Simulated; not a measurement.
Th IV, configuration [Rn] 6f1 (not the ground configuration). Calculated with a radial shooting solver on a logarithmic mesh with Libxc functionals: Dirac Kohn-Sham, LDA (Slater exchange, Perdew-Wang correlation), spin-unpolarised, spherical densities, finite nucleus; open shells are shared between the two j in proportion to 2j + 1; Fermi nuclear charge, rms radius 5.7848 fm.

Unscreened Slater integrals over Kohn-Sham orbitals (eV). Large and small components are both included. Empty in this configuration: 5f5/2.

integral           value
F0(6f7/2,6f7/2)   5.1366
F2(6f7/2,6f7/2)   2.7812
F4(6f7/2,6f7/2)   1.8898
F6(6f7/2,6f7/2)   1.4144
F0(6f7/2,6f5/2)   5.1581
F2(6f7/2,6f5/2)   2.7927
F4(6f7/2,6f5/2)   1.8966
G2(6f7/2,6f5/2)   2.7920
G4(6f7/2,6f5/2)   1.8963
G6(6f7/2,6f5/2)   1.4188
F0(6f7/2,6p3/2)   6.4449
F2(6f7/2,6p3/2)   1.6102
G2(6f7/2,6p3/2)  0.28570
G4(6f7/2,6p3/2)  0.25084
F0(6f7/2,6p1/2)   6.5244
G4(6f7/2,6p1/2)  0.20558
F0(6f7/2,5f5/2)   6.6452
F2(6f7/2,5f5/2)   1.3356
F4(6f7/2,5f5/2)  0.59092
G2(6f7/2,5f5/2)  0.47943
G4(6f7/2,5f5/2)  0.37193
G6(6f7/2,5f5/2)  0.29061
F0(6f5/2,6f5/2)   5.1801
F2(6f5/2,6f5/2)   2.8053
F4(6f5/2,6f5/2)   1.9044
F0(6f5/2,6p3/2)   6.4913
F2(6f5/2,6p3/2)   1.6410
G2(6f5/2,6p3/2)  0.30629
G4(6f5/2,6p3/2)  0.26336
F0(6f5/2,6p1/2)   6.5698
G2(6f5/2,6p1/2)  0.21807
F0(6f5/2,5f5/2)   6.6893
F2(6f5/2,5f5/2)   1.3493
F4(6f5/2,5f5/2)  0.59430
G0(6f5/2,5f5/2)  0.41227
G2(6f5/2,5f5/2)  0.47252
G4(6f5/2,5f5/2)  0.36839
F0(6p3/2,6p3/2)   13.050
F2(6p3/2,6p3/2)   7.1823
F0(6p3/2,6p1/2)   13.717
G2(6p3/2,6p1/2)   7.1806
F0(6p3/2,5f5/2)   14.352
F2(6p3/2,5f5/2)   6.7018
G2(6p3/2,5f5/2)   4.7349
G4(6p3/2,5f5/2)   3.4811
F0(6p1/2,6p1/2)   14.557
F0(6p1/2,5f5/2)   15.431
G2(6p1/2,5f5/2)   5.9177
F0(5f5/2,5f5/2)   16.948
F2(5f5/2,5f5/2)   8.4535
F4(5f5/2,5f5/2)   5.4932

Time and hardware: the calculation behind this took 0.27 s (wall time) on one thread (processor not recorded).
